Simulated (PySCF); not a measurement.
# Calculated NMR parameters of phenylboronic acid

```yaml
Formula: C6H7BO2
SMILES: OB(O)c1ccccc1
InChI: InChI=1S/C6H7BO2/c8-7(9)6-4-2-1-3-5-6/h1-5,8-9H
Point_group_of_the_computed_structure: C1
Carbon_signals: 4
Proton_signals: 4
```

Structure with atom numbers: `[OH:1][B:2]([OH:3])[c:4]1[cH:5][cH:6][cH:7][cH:8][cH:9]1` (H(Xn): hydrogen on atom n).

PySCF 2.14 calculation with PBE0-D3(BJ)/def2-TZVP structure and B97-2/pcSseg-2 with gauge-including orbitals; no relativistic terms, averaged over atoms made equivalent by symmetry, fast rotation or ring inversion, one computed conformer, in vacuum.

δ = σ(ref) − σ, references computed at the same level: TMS for ¹H, ¹³C; ¹¹B vs BF3·OEt2; H2O for ¹⁷O.

| carbon | δC, type | δH (multiplicity) | HMBC from (2–3 bonds) | span of the C tensor (ppm) |
| --- | --- | --- | --- | --- |
| C4 | 137.2, C | – | H(C5)/H(C9), H(C6)/H(C8) | 240 |
| C5/C9 | 140.9, CH | 8.08 (d) | H(C5)/H(C9), H(C7), H(C6)/H(C8) | 247 |
| C6/C8 | 134.5, CH | 7.68 (m) | H(C5)/H(C9), H(C7), H(C6)/H(C8) | 237 |
| C7 | 138.2, CH | 7.76 (m) | H(C5)/H(C9), H(C6)/H(C8) | 241 |

Other nuclei:
```json
{"atoms": "H(O1)/H(O3)", "nucleus": "¹H", "environment": "hydrogen on an oxygen bonded to B", "δ (ppm)": "4.30", "σ (ppm)": "27.33"}
{"atoms": "B2", "nucleus": "¹¹B", "environment": "boron bonded to C, 2 O", "δ (ppm)": "26.7", "σ (ppm)": "73.1"}
{"atoms": "O1/O3", "nucleus": "¹⁷O", "environment": "oxygen bonded to B, H", "δ (ppm)": "102.1", "σ (ppm)": "225.5"}
```

- δC 140.9, 138.2, 134.5: aromatic CH.
- δC 137.2: substituted aromatic carbon.
- δH 8.08, 7.76, 7.68: hydrogen on an aromatic CH; the ring current deshields protons in the ring plane.
- δH 4.30: hydrogen on an oxygen bonded to B; labile proton, position sensitive to the medium.

OH/NH shifts are gas-phase values; hydrogen bonding in solution moves them, usually downfield. A carbon bonded to boron is broadened by the quadrupolar boron nucleus and is often missing from a measured spectrum. Shifts are as computed. Against solution values, carbons near 30 ppm lie about +3 ppm off and those near 130 ppm about +7 ppm. Of 1309 compounds with measured shifts, 239 miss one by over three times the rms of a fit or turn the order of signals round; such compounds aren't used in these exercises. Experimental scales use liquid or dissolved standards, which lie at an offset from isolated H2O (liquid H2O: subtract about 36 ppm). No couplings were computed; multiplicities are counted from neighbouring protons, with m where these are inequivalent, close in shift, in a saturated or five-membered ring or joined by F or P, and br s for small geminal =CH2 splittings.

Time and hardware: the B97-2/pcSseg-2 NMR shielding run behind this (16 atoms in its input) took 2.9 min of wall time on 2 threads of Intel Xeon at 2.5 GHz, with a peak memory of 2.7 GiB. The host was shared with other jobs.
